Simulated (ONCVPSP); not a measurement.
# PBE ONCV dataset for ruthenium, scalar-relativistic all-electron reference.

Input for ONCVPSP 4.0.1:

```
# ATOM AND REFERENCE CONFIGURATION
# atsym  z   nc   nv     iexc    psfile
  Ru 44.00    6    3        4      upf
#
#   n    l    f
    1    0    2.00
    2    0    2.00
    2    1    6.00
    3    0    2.00
    3    1    6.00
    3    2   10.00
    4    0    2.00
    4    1    6.00
    4    2    7.00
#
# PSEUDOPOTENTIAL AND OPTIMIZATION
# lmax
    2
#
#   l,   rc,      ep,       ncon, nbas, qcut
    0    1.05    0.00    3    6    6.80
    1    1.70    0.00    5   10    9.30
    2    1.35    0.00    4    9    6.50
#
# LOCAL POTENTIAL
# lloc, lpopt,  rc(5),   dvloc0
    4    5    1.05    0.00
#
# VANDERBILT-KLEINMAN-BYLANDER PROJECTORs
# l, nproj, debl
    0    2    3.30
    1    2    1.40
    2    2    2.30
#
# MODEL CORE CHARGE
# icmod, fcfact, rcfact
    3    3.25    1.20
#
# LOG DERIVATIVE ANALYSIS
# epsh1, epsh2, depsh
   -5.00    5.00    0.04
#
# OUTPUT GRID
# rlmax, drl
    6.00    0.01
#
# TEST CONFIGURATIONS
# ncnf
    4
# nvcnf
#   n    l    f
    4
    4    0    2.00
    4    1    6.00
    4    2    7.00
    5    0    1.00
#
    3
    4    0    2.00
    4    1    6.00
    4    2    6.00
#
    3
    4    0    2.00
    4    1    6.00
    4    2    5.00
#
    4
    4    0    2.00
    4    1    5.00
    4    2    7.00
    5    0    1.00
#
```

Command:

```bash
oncvpsp.x < Ru.dat > Ru.out
```

Resulting log (shortened: citation, most of the input echo, consistency checks and plot data are left out):

```
ONCVPSP  (Optimized Norm-Conservinng Vanderbilt PSeudopotential)
scalar-relativistic version 4.0.1

#   n    l    f        energy (Ha)
    1    0    2.00    -8.0646377E+02
    2    0    2.00    -1.1618083E+02
    2    1    6.00    -1.0407912E+02
    3    0    2.00    -2.0680914E+01
    3    1    6.00    -1.6703829E+01
    3    2   10.00    -1.0305170E+01
    4    0    2.00    -3.0786072E+00
    4    1    6.00    -1.9790560E+00
    4    2    7.00    -4.6095259E-01

Reference configufation results
  iterations    23
  all-electron total energy (Ha)   -4.53048460D+03

Begin loop to  construct optimized pseudo wave functions
and semi-local pseudopoentials for all angular momenta

   Wellstate for l =  0  n =  6
     eigenvalue =   0.2214
     asymptotic potential =   0.7214
     half-point radius =  5.7874

Calculating optimized projector #   1

 for l=   0

    Fraction of norm inside rc  0.574098
    Optimizing pswf for qcut=   6.80 a_B^-1,  ecut=  23.09 Ha
    Residual kinetic energy error=  7.66D-03 Ha

    Energy error per electron        Cutoff
         Ha          eV             Ha
         0.01000     0.27211       22.18
         0.00100     0.02721       72.70

Calculating optimized projector #   2

 for l=   0

    Fraction of norm inside rc  0.024734
    Optimizing pswf for qcut=   6.80 a_B^-1,  ecut=  23.09 Ha
    Residual kinetic energy error=  1.17D-03 Ha

    Energy error per electron        Cutoff
         Ha          eV             Ha
         0.01000     0.27211       16.16
         0.00100     0.02721       23.58
         0.00010     0.00272       50.09
         0.00001     0.00027      126.56

WARNING wellstate: negative energy specified for n= 5 l=  1
WARNING scattering state with energy  0.25000000
WARNING will be used for the first projector

   Wellstate for l =  1  n =  6
     eigenvalue =   0.2500
     asymptotic potential =   0.7500
     half-point radius =  6.8351

Calculating optimized projector #   1

 for l=   1

    Fraction of norm inside rc  0.907716
    Optimizing pswf for qcut=   9.31 a_B^-1,  ecut=  43.33 Ha
    Residual kinetic energy error=  3.82D-07 Ha

    Energy error per electron        Cutoff
         Ha          eV             Ha
         0.01000     0.27211       11.44
         0.00100     0.02721       26.06
         0.00010     0.00272       32.64
         0.00001     0.00027       37.31

Calculating optimized projector #   2

 for l=   1

    Fraction of norm inside rc  0.036304
    Optimizing pswf for qcut=   9.31 a_B^-1,  ecut=  43.33 Ha
    Residual kinetic energy error=  1.18D-07 Ha

    Energy error per electron        Cutoff
         Ha          eV             Ha
         0.01000     0.27211        8.43
         0.00100     0.02721       12.74
         0.00010     0.00272       28.44
         0.00001     0.00027       34.84

   Wellstate for l =  2  n =  6
     eigenvalue =   1.8390
     asymptotic potential =   2.3390
     half-point radius =  3.6301

Calculating optimized projector #   1

 for l=   2

    Fraction of norm inside rc  0.412070
    Optimizing pswf for qcut=   6.49 a_B^-1,  ecut=  21.07 Ha
    Residual kinetic energy error=  2.83D-03 Ha

    Energy error per electron        Cutoff
         Ha          eV             Ha
         0.01000     0.27211       17.92
         0.00100     0.02721       28.18
         0.00010     0.00272      145.79
         0.00001     0.00027      173.19

Calculating optimized projector #   2

 for l=   2

    Fraction of norm inside rc  0.074020
    Optimizing pswf for qcut=   6.49 a_B^-1,  ecut=  21.07 Ha
    Residual kinetic energy error=  2.78D-03 Ha

    Energy error per electron        Cutoff
         Ha          eV             Ha
         0.01000     0.27211       17.76
         0.00100     0.02721       23.49
         0.00010     0.00272       42.38
         0.00001     0.00027       92.91

Construct Vanderbilt / Kleinmman-Bylander projectors

B matrix Hermiticity error, ll=   0
   1   2   -3.2893E-04

  Orthonormal projector coefficients  1.8015E+01  2.7133E+00

B matrix Hermiticity error, ll=   1
   1   2   -1.7343E-04

  Orthonormal projector coefficients  9.5216E+00  1.3873E+00

B matrix Hermiticity error, ll=   2
   1   2   -2.0574E-04

  Orthonormal projector coefficients  6.9738E+00  3.1229E+00

Model core correction analysis
  based on d2Exc/dn_idn_j

d2excae - all-electron derivatives

   -3.416094D-02   -3.026412D-02   -1.731072D-02
   -3.026432D-02   -2.826797D-02   -1.849329D-02
   -1.731094D-02   -1.849337D-02   -1.922807D-02

d2excps - pseudofunction derivatives with no core correction

   -3.843855D-02   -3.374075D-02   -1.889065D-02
   -3.374117D-02   -3.082929D-02   -1.952838D-02
   -1.889103D-02   -1.952848D-02   -1.978908D-02

rms 2nd derivative error    2.505201E-03

rmatch, rhocmatch    0.6893   16.2395

Teter function model core charge with specified parameters

d2excps - pseudofunction derivatives with core correction

   -3.528545D-02   -3.114279D-02   -1.822015D-02
   -3.114316D-02   -2.870373D-02   -1.900472D-02
   -1.822049D-02   -1.900480D-02   -1.964843D-02

rms 2nd derivative error    7.712200E-04

Pseudoatom total energy  -94.513637

Diagnostic tests using Vanderbilt-Kleinman-Bylander pseudopotentials
  1 or more projectors used as specified by nproj input data

   l    rcore       rmatch      e in        delta e   norm test  slope test

   0   1.0540385   1.0860414  -3.0786072   0.0000963   1.0001749   1.0003473
   0   1.0540385   1.0860414   0.2213928   0.0001987   1.0005703   1.0005703

   1   1.7009632   1.7526081  -1.9790560  -0.0000007   1.0001368   1.0001420
   1   1.7009632   1.7526081   0.2500000   0.0000226   1.0002660   1.0002660

   2   1.3551010   1.3962448  -0.4609526   0.0000110   1.0000878   1.0001214
   2   1.3551010   1.3962448   1.8390474   0.0000188   1.0003277   1.0003277

 Testing for bound ghosts
   n   l    E NL Schr. Eq   E Basis Diag.   E Cutoff

   1   0       -3.078511       -3.077799    113.32

   2   1       -1.979057       -1.979053    173.32

   3   2       -0.460942       -0.445550    240.86

 Testing for highly-localized positive-energy ghosts
       l    <radius>/rc     E Basis Diag.   E Cutoff

       0        0.651728        8.523281    113.32  WARNING - GHOST(+)

Test configuration 0

   n   l     f        eae           eps        diff
   1   0  2.0000 -806.46376883
   2   0  2.0000 -116.18083304
   2   1  6.0000 -104.07911963
   3   0  2.0000  -20.68091432
   3   1  6.0000  -16.70382927
   3   2 10.0000  -10.30517050
   4   0  2.0000   -3.07860716   -3.07851082    9.63D-05
   4   1  6.0000   -1.97905601   -1.97905669   -6.80D-07
   4   2  7.0000   -0.46095259   -0.46094158    1.10D-05

    Total energies and differences
      AE_ref= -4.53048460D+03  AE_tst= -4.53048460D+03  dif=  0.00D+00
      PS_ref= -9.45136369D+01  PS_tst= -9.45136369D+01  dif=  9.09D-13
      PSP excitation error= -9.09D-13

Test configuration 1

   n   l     f        eae           eps        diff
   1   0  2.0000 -806.19226258
   2   0  2.0000 -115.91337527
   2   1  6.0000 -103.81142209
   3   0  2.0000  -20.41224764
   3   1  6.0000  -16.43517702
   3   2 10.0000  -10.03684495
   4   0  2.0000   -2.80659264   -2.80624629    3.46D-04
   4   1  6.0000   -1.70576332   -1.70564004    1.23D-04
   4   2  7.0000   -0.19118430   -0.19119692   -1.26D-05
   5   0  1.0000   -0.15580714   -0.15578765    1.95D-05

    Total energies and differences
      AE_ref= -4.53048460D+03  AE_tst= -4.53075259D+03  dif= -2.68D-01
      PS_ref= -9.45136369D+01  PS_tst= -9.47816660D+01  dif= -2.68D-01
      PSP excitation error=  3.57D-05

Test configuration 2

   n   l     f        eae           eps        diff
   1   0  2.0000 -806.94069381
   2   0  2.0000 -116.66201928
   2   1  6.0000 -104.56000089
   3   0  2.0000  -21.15985756
   3   1  6.0000  -17.18277160
   3   2 10.0000  -10.78457442
   4   0  2.0000   -3.54654378   -3.54607594    4.68D-04
   4   1  6.0000   -2.44066224   -2.44047820    1.84D-04
   4   2  6.0000   -0.88700655   -0.88697912    2.74D-05

    Total energies and differences
      AE_ref= -4.53048460D+03  AE_tst= -4.52981626D+03  dif=  6.68D-01
      PS_ref= -9.45136369D+01  PS_tst= -9.38452914D+01  dif=  6.68D-01
      PSP excitation error= -7.13D-06

Test configuration 3

   n   l     f        eae           eps        diff
   1   0  2.0000 -807.49912553
   2   0  2.0000 -117.22678289
   2   1  6.0000 -105.12440761
   3   0  2.0000  -21.71866251
   3   1  6.0000  -17.74156215
   3   2 10.0000  -11.34428134
   4   0  2.0000   -4.08196066   -4.08076615    1.19D-03
   4   1  6.0000   -2.96656351   -2.96603018    5.33D-04
   4   2  5.0000   -1.37266426   -1.37241567    2.49D-04

    Total energies and differences
      AE_ref= -4.53048460D+03  AE_tst= -4.52869090D+03  dif=  1.79D+00
      PS_ref= -9.45136369D+01  PS_tst= -9.27199715D+01  dif=  1.79D+00
      PSP excitation error=  3.18D-05

Test configuration 4

   n   l     f        eae           eps        diff
   1   0  2.0000 -806.75161213
   2   0  2.0000 -116.43887401
   2   1  6.0000 -104.34028145
   3   0  2.0000  -20.93053999
   3   1  6.0000  -16.95350527
   3   2 10.0000  -10.55386394
   4   0  2.0000   -3.27572191   -3.27752077   -1.80D-03
   4   1  5.0000   -2.16345268   -2.16538909   -1.94D-03
   4   2  7.0000   -0.59970317   -0.59954105    1.62D-04
   5   0  1.0000   -0.43874620   -0.43884404   -9.78D-05

    Total energies and differences
      AE_ref= -4.53048460D+03  AE_tst= -4.52882728D+03  dif=  1.66D+00
      PS_ref= -9.45136369D+01  PS_tst= -9.28544905D+01  dif=  1.66D+00
      PSP excitation error= -1.83D-03
```

The run took about 5.3 s on one core of a shared server CPU.
